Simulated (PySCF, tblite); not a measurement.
Isomers of C7H7O (doublet state), one GFN2-xTB conformer each. Single-point energies are computed at B3LYP/pcH-1 (PySCF, gas phase, no added dispersion term), electronic only. GFN2-xTB treats the open shell by occupation alone, and not every SCF solution was tested for stability.

Problem. Rank them by B3LYP/pcH-1 energy, lowest first (kJ/mol).
A. `[CH2:1]=[CH:2][C:3]1=[CH:4][CH:5][CH2:6][C:7]1=[O:8]` (doublet state) with C1–C2–C3–C4 180°
B. `[CH2:1][c:2]1[cH:3][cH:4][cH:5][cH:6][c:7]1[OH:8]` (doublet state) with H–C1–C2–C3 180° and 0°, C6–C7–O8–H 180°
C. `[CH2:1]=[CH:2][C:3]1=[CH:4][CH2:5][CH:6][C:7]1=[O:8]` (doublet state) with C1–C2–C3–C4 180°
D. `[H]/[C:1]=[CH:2]\[C:3]1=[CH:4][CH2:5][CH2:6][C:7]1=[O:8]` (doublet state) with C1–C2–C3–C4 0°
E. `[CH:1]#[C:2]/[C:3](=[CH:4]\[C:5]=[CH2:6])[O:7][CH3:8]` (doublet state) with C2–C3–O7–C8 0°

Solution. B (0.0), A (37.1), C (97.8), D (189.7), E (339.4).

As drawn, the lowest has an O–H bond, which the highest lacks. GFN2-xTB itself gives, in the same order: 0.0, 45.6, 123.2, 208.8, 310.8. Both levels put the same isomer lowest; measured from each level's own lowest isomer, the values differ by up to 28.6 kJ/mol (C#C/C(=C\[C]=C)OC: 310.8 against 339.4).

Problem. What happens when harmonic zero-point energies from GFN2-xTB frequencies are added?

Solution. 
```tsv
SMILES	ZPE (kJ/mol)	electronic (kJ/mol)	with ZPE (kJ/mol)
[CH2]c1ccccc1O	303.0	0.0	0.0
C=CC1=C[CH]CC1=O	300.8	37.1	34.9
C=CC1=CC[CH]C1=O	297.9	97.8	92.6
[H]/[C]=C\C1=CCCC1=O	298.3	189.7	185.1
C#C/C(=C\[C]=C)OC	287.1	339.4	323.5
```

The zero-point energies span 15.9 kJ/mol. The order is unchanged.

Wall-clock times with 15 atoms in the input: PySCF (5 runs), 63 s to 2.4 min each. They ran on one thread of various AMD EPYC and Arm Neoverse processors. The hosts were shared, so the times are rough.
